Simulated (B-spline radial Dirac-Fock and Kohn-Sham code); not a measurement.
**Binding energies of Sg⁷⁶⁺**

System: Sg⁷⁶⁺, configuration [Ar] 3d10 4s2 (predicted ground configuration); nuclear rms radius 5.9666 fm (A = 269).

Input of the calculation (task.json; shells as n, l, electrons):

```json
{"items": [{
  "Z": 106,
  "q": 76,
  "cfg": [[1, 0, 2], [2, 0, 2], [2, 1, 6], [3, 0, 2], [3, 1, 6], [3, 2, 10], [4, 0, 2]],
  "A": 269,
  "rrms": 5.9666,
  "do": ["binding"]
}]}
```

Run with: `python xray_run.py task.json out`

Method: Dirac-Fock ΔSCF + Breit + QED. Computed with a radial finite-basis atomic code. No correlation. Energies are counted from the vacuum level.

All terms are in eV, carry their sign (relaxation lowers the binding energy) and add up to the binding energy; ⟨r⟩ is the mean radius of the orbital in the initial state.

```
subshell  −ε (Koopmans)  relaxation    Breit      QED  binding energy  ⟨r⟩ (bohr)
      1s       171613.5      -68.36  -795.23  -429.84        170320.1       0.011
      2s        38480.1      -23.94  -108.95   -79.16         38268.1       0.045
   2p1/2        37486.9      -30.19  -180.51   -13.19         37263.0       0.035
   2p3/2        29467.0      -21.77   -83.99   -11.86         29349.4       0.047
      3s        13914.2       -4.19   -25.82   -19.08         13865.1       0.115
   3p1/2        13466.8       -5.34   -41.70    -3.89         13415.9       0.107
   3p3/2        11452.4       -3.46   -18.97    -3.78         11426.2       0.127
   3d3/2        10808.8       -5.15   -18.14     0.87         10786.4       0.109
   3d5/2        10436.7       -4.39   -12.55     0.04         10419.8       0.114
      4s         6860.1       -0.42    -9.19    -6.64          6843.9       0.229
```

For the deepest level, K (1s), the Breit terms make up -0.467 % of the binding energy, QED -0.252 % and orbital relaxation -0.040 %.

Spin-orbit splittings: 2p 7913.7 eV, 3p 1989.6 eV, 3d 366.5 eV.

Going to the tabulated ground configuration of the next ion removes an electron from N1 (4s), computed at 6843.9 eV. NIST lists 6840 ± 110 eV as the ionisation energy of this species (theoretical), -3.86 eV from the computed value, within the stated uncertainty.
